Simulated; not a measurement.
Sg2+, configuration [Rn] 5f14 6d3 7s1 (the NIST ground configuration). All-electron calculation, Dirac Kohn-Sham, PBE, spin-unpolarised, spherical densities, point nucleus; open shells fill j = l - 1/2 first. Program: a radial shooting solver on a logarithmic mesh with Libxc functionals.

Unscreened Slater integrals over Kohn-Sham orbitals (hartree). Large and small components are both included. Empty in this configuration: 6d5/2.

integral            value
F0(6d3/2,6d3/2)   0.45029
F2(6d3/2,6d3/2)   0.23841
F0(6d3/2,7s1/2)   0.37492
G2(6d3/2,7s1/2)   0.13542
F0(6d3/2,5f7/2)   0.56306
F2(6d3/2,5f7/2)   0.17144
G3(6d3/2,5f7/2)  0.061895
G5(6d3/2,5f7/2)  0.047948
F0(6d3/2,5f5/2)   0.56493
F2(6d3/2,5f5/2)   0.16704
G1(6d3/2,5f5/2)  0.069855
G3(6d3/2,5f5/2)  0.057507
F0(6d3/2,6d5/2)   0.43627
F2(6d3/2,6d5/2)   0.23025
G2(6d3/2,6d5/2)   0.22936
G4(6d3/2,6d5/2)   0.15242
F0(7s1/2,7s1/2)   0.33645
F0(7s1/2,5f7/2)   0.42611
G3(7s1/2,5f7/2)  0.021300
F0(7s1/2,5f5/2)   0.42706
G3(7s1/2,5f5/2)  0.020389
F0(7s1/2,6d5/2)   0.36798
G2(7s1/2,6d5/2)   0.14743
F0(5f7/2,5f7/2)    1.0345
F2(5f7/2,5f7/2)   0.51967
F4(5f7/2,5f7/2)   0.34273
F6(5f7/2,5f7/2)   0.25313
F0(5f7/2,5f5/2)    1.0483
F2(5f7/2,5f5/2)   0.52667
F4(5f7/2,5f5/2)   0.34750
G2(5f7/2,5f5/2)   0.52543
G4(5f7/2,5f5/2)   0.34682
G6(5f7/2,5f5/2)   0.25625
F0(5f7/2,6d5/2)   0.53344
F2(5f7/2,6d5/2)   0.15213
F4(5f7/2,6d5/2)  0.075046
G1(5f7/2,6d5/2)  0.061367
G3(5f7/2,6d5/2)  0.050893
G5(5f7/2,6d5/2)  0.039767
F0(5f5/2,5f5/2)    1.0628
F2(5f5/2,5f5/2)   0.53446
F4(5f5/2,5f5/2)   0.35294
F0(5f5/2,6d5/2)   0.53503
F2(5f5/2,6d5/2)   0.14800
F4(5f5/2,6d5/2)  0.071882
G1(5f5/2,6d5/2)  0.055568
G3(5f5/2,6d5/2)  0.047152
G5(5f5/2,6d5/2)  0.037124
F0(6d5/2,6d5/2)   0.42369
F2(6d5/2,6d5/2)   0.22424
F4(6d5/2,6d5/2)   0.14888

Timing: the run behind this took 5.2 s (wall time) on one thread (processor not recorded).
